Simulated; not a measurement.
The structure below was handed to an optimiser as a first guess. [H9Si4]+ (intended: bonds 9 H–Si, 3 Si–Si), flat 2D drawing taken as the geometry.

```xyz
13

Si    -3.8149     0.0015     0.0000
Si    -1.4527     0.0015     0.0000
Si     0.9095     0.0015     0.0000
Si     3.2717     0.0015     0.0000
H     -4.5491     1.2731     0.0000
H     -4.5531    -1.2770     0.0000
H     -1.4527    -1.4792     0.0000
H     -1.4527     1.4796     0.0000
H      0.9095     1.4741     0.0000
H      0.9095    -1.4732     0.0000
H      4.7316     0.0015     0.0000
H      3.2717    -1.4662     0.0000
H      3.2717     1.4614     0.0000
```
Charge +1, spin multiplicity 1.

Problem. Describe the outcome of relaxing it with PBE0/def2-TZVP, restricted as run.

Solution. After 48 energy evaluations the energy has fallen by 209.2 kcal/mol and it rearranges. Against the intended bonding: Newly counted as bonds: Si1–H7 (2.79 → 1.69 Å). The end point (C1): minimum.

Final geometry:
```xyz
13

Si    -2.8216    -0.2039    -0.6949
Si    -0.9643     0.6888     0.0740
Si     0.9065    -0.5088     0.8408
Si     2.7443     0.1208    -0.4955
H     -4.0160     0.6282    -0.9334
H     -2.9700    -1.6704    -0.7151
H     -2.3905     0.1186     0.9025
H     -1.1784     2.1415     0.2732
H      0.9883    -0.1002     2.2657
H      0.4650    -1.9188     0.7002
H      2.4167    -0.2504    -1.8923
H      3.9089    -0.6312     0.0246
H      2.9112     1.5859    -0.3499
```

Another start of this set ends 16.7 kcal/mol lower at this level (bonds 10 H–Si, 3 Si–Si; C1). The run left the plane of its flat start without a push: numerical noise or an electronic solution of lower symmetry broke it. Bonds are judged by distance (1.2 times the sum of covalent radii, 1.32 for bridging hydrogen, 1.5 where pieces are held stiffly; atoms across a flat four-ring of two O, N, S or halogen bridges, and doubly bridged s-block atoms, are not joined).
